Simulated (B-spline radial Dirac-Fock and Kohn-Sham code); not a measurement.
## X-ray emission lines of Cm²³⁺

System: Cm²³⁺, [Xe] 4f14 5d5.

The run's input, task.json:

```json
{"items": [{
  "Z": 96,
  "q": 23,
  "cfg": [[1, 0, 2], [2, 0, 2], [2, 1, 6], [3, 0, 2], [3, 1, 6], [3, 2, 10], [4, 0, 2], [4, 1, 6], [4, 2, 10], [4, 3, 14], [5, 0, 2], [5, 1, 6], [5, 2, 5]],
  "A": 247,
  "rrms": 5.8153,
  "do": ["binding"]
}]}
```

Command: `python xray_run.py task.json out`

Method: Dirac-Fock energy differences between relaxed states, corrected for Breit and QED terms. Computed with a radial B-spline solver. A line energy is the difference of two single-hole energies; the list is a selection of electric-dipole transitions between resolved j subshells. Electron correlation is not included.

| line | energy (keV) | wavelength (Å) |
| --- | --- | --- |
| Kβ2' (K-N3) | 127.041 | 0.097594 |
| Kβ2'' (K-N2) | 126.743 | 0.097823 |
| Kβ1 (K-M3) | 123.392 | 0.10048 |
| Kβ3 (K-M2) | 122.290 | 0.10139 |
| Kα1 (K-L3) | 109.261 | 0.11348 |
| Kα2 (K-L2) | 104.578 | 0.11856 |
| Lγ4 (L1-O3) | 24.365 | 0.50887 |
| Lγ3 (L1-N3) | 23.342 | 0.53116 |
| Lγ2 (L1-N2) | 23.044 | 0.53804 |
| Lγ1 (L2-N4) | 22.752 | 0.54493 |
| Lγ5 (L2-N1) | 21.982 | 0.56403 |
| Lβ3 (L1-M3) | 19.692 | 0.62960 |
| Lβ1 (L2-M4) | 19.432 | 0.63806 |
| Lβ7 (L3-O1) | 18.639 | 0.66518 |
| Lβ4 (L1-M2) | 18.591 | 0.66691 |
| Lβ2 (L3-N5) | 18.124 | 0.68410 |
| Lβ15 (L3-N4) | 18.069 | 0.68616 |
| Lη (L2-M1) | 17.314 | 0.71611 |
| Lβ6 (L3-N1) | 17.299 | 0.71671 |
| Lα1 (L3-M5) | 14.964 | 0.82855 |
| Lα2 (L3-M4) | 14.749 | 0.84064 |
| Lℓ (L3-M1) | 12.631 | 0.98160 |
| Mγ (M3-N5) | 3.9933 | 3.1048 |
| Mβ (M4-N6) | 3.7558 | 3.3011 |
| Mα1 (M5-N7) | 3.5548 | 3.4878 |
| Mα2 (M5-N6) | 3.5405 | 3.5019 |
| Mζ1 (M5-N3) | 2.8159 | 4.4030 |
| Mζ2 (M4-N2) | 2.7329 | 4.5367 |
